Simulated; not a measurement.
Coulomb parameter of the 5f shell of neutral uranium in the model configuration [Rn] 5f1.5 6d1 7s2 7p1.5, as a second difference U = [E(n + 0.5) + E(n - 0.5) - 2 E(n)] / (0.5)^2 with all orbitals relaxed. "Bare": the charge of the atom changes with n. "Screened": the 7p shell takes up the change at fixed total charge, which measures U(5f,5f) + U(7p,7p) - 2 U(5f,7p). Method: Dirac Kohn-Sham, LDA (Slater exchange, Perdew-Wang correlation), spin-unpolarised, spherical densities, finite nucleus; open shells are shared between the two j in proportion to 2j + 1; Fermi nuclear charge, rms radius 5.8571 fm; computed with a radial shooting solver on a logarithmic mesh with Libxc functionals.

case                      configuration  E - E(n) (eV)
start          [Rn] 5f1.5 6d1 7s2 7p1.5          0.000
bare +0.5        [Rn] 5f2 6d1 7s2 7p1.5         -4.636
bare -0.5        [Rn] 5f1 6d1 7s2 7p1.5          7.329
screened +0.5      [Rn] 5f2 6d1 7s2 7p1         -3.969
screened -0.5      [Rn] 5f1 6d1 7s2 7p2          5.285

U(bare) = 10.775 eV, U(screened by 7p) = 5.262 eV. The step up makes a negative ion, whose loosely bound charge lowers the bare value.

Cost: 5 timed runs behind this took 0.15 to 0.23 s of wall time each (median 0.16 s), on one thread (processor not recorded).
